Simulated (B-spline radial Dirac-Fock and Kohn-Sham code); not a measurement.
## Ionisation of each subshell: Am⁷⁷⁺

System: the Am⁷⁷⁺ ion, [Ne] 3s2 3p6; nuclear rms radius 5.9048 fm (A = 243).

The run's input, task.json:

```json
{"items": [{
  "Z": 95,
  "q": 77,
  "cfg": [[1, 0, 2], [2, 0, 2], [2, 1, 6], [3, 0, 2], [3, 1, 6]],
  "A": 243,
  "rrms": 5.9048,
  "do": ["binding"]
}]}
```

Run with: `python xray_run.py task.json out`

These are calculated numbers from a radial finite-basis atomic code; the model is multi-electron Dirac-Fock with separately optimised hole states, Breit and Lamb-shift corrections added in first order. Electron correlation is not included. Energies are counted from the vacuum level.

All terms are in eV, carry their sign (relaxation lowers the binding energy) and add up to the binding energy; ⟨r⟩ is the mean radius of the orbital in the initial state.

```csv
subshell,−ε (Koopmans),relaxation,Gaunt,retardation,self-energy,vacuum polarisation,binding energy,⟨r⟩ (bohr)
K (1s),132791.7,-42.49,-598.09,58.46,-390.06,102.00,131921.6,0.013
L1 (2s),30667.8,-9.52,-73.38,5.54,-66.53,16.82,30540.8,0.053
L2 (2p1/2),29870.7,-13.15,-117.78,8.95,-7.33,2.27,29743.7,0.043
L3 (2p3/2),25298.6,-9.28,-71.07,16.55,-6.62,-0.43,25227.8,0.053
M1 (3s),12047.2,-1.20,-18.28,1.88,-17.67,4.45,12016.4,0.133
M2 (3p1/2),11722.8,-1.59,-29.34,2.64,-2.66,0.71,11692.6,0.124
M3 (3p3/2),10506.0,-1.10,-18.37,5.04,-2.28,-0.12,10489.1,0.139
```

For the deepest level, K (1s), the Breit terms make up -0.409 % of the binding energy, QED -0.218 % and orbital relaxation -0.032 %.

Spin-orbit splittings: 2p 4515.9 eV, 3p 1203.5 eV.

Going to the tabulated ground configuration of the next ion removes an electron from M3 (3p3/2), computed at 10489.1 eV. NIST lists 10490 ± 120 eV as the ionisation energy of this species (theoretical), +0.88 eV from the computed value, within the stated uncertainty.
